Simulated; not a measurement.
Valence configurations of Es II (all share [Rn]). All-electron calculation, scalar-relativistic Kohn-Sham, r2SCAN, spin-unpolarised, spherical densities, finite nucleus; meta-GGA in the generalised Kohn-Sham scheme; Fermi nuclear charge, rms radius 5.85 fm (estimated from 0.836 A^(1/3) + 0.57 fm). Program: a radial shooting solver on a logarithmic mesh with Libxc functionals. Order these by energy: 5f10.5 7s1 7p0.5; 5f12; 5f11 6d1; 5f11 7s1; 5f10 6d1 7s1; 5f10 7s2; 5f10.5 7s1.5; 5f10 7s1 7p1; 5f10.5 6d0.5 7s1; 5f9.5 7s1.5 7p1.

Answer. From the lowest, in eV above it: 5f12 0.000; 5f11 7s1 0.387; 5f10.5 7s1.5 1.930; 5f10.5 6d0.5 7s1 3.394; 5f11 6d1 3.446; 5f10.5 7s1 7p0.5 4.297; 5f10 7s2 4.516; 5f10 6d1 7s1 7.172; 5f10 7s1 7p1 9.660; 5f9.5 7s1.5 7p1 13.838. NIST lists [Rn] 5f11 7s1 as the ground configuration; this level of theory puts 5f12 lower, by 0.387 eV. The energies are those of spherical spin-averaged densities, not of single terms.

Timing: 10 timed runs behind this needed 0.19 to 0.24 s of wall time each (median 0.23 s), on one thread (processor not recorded).
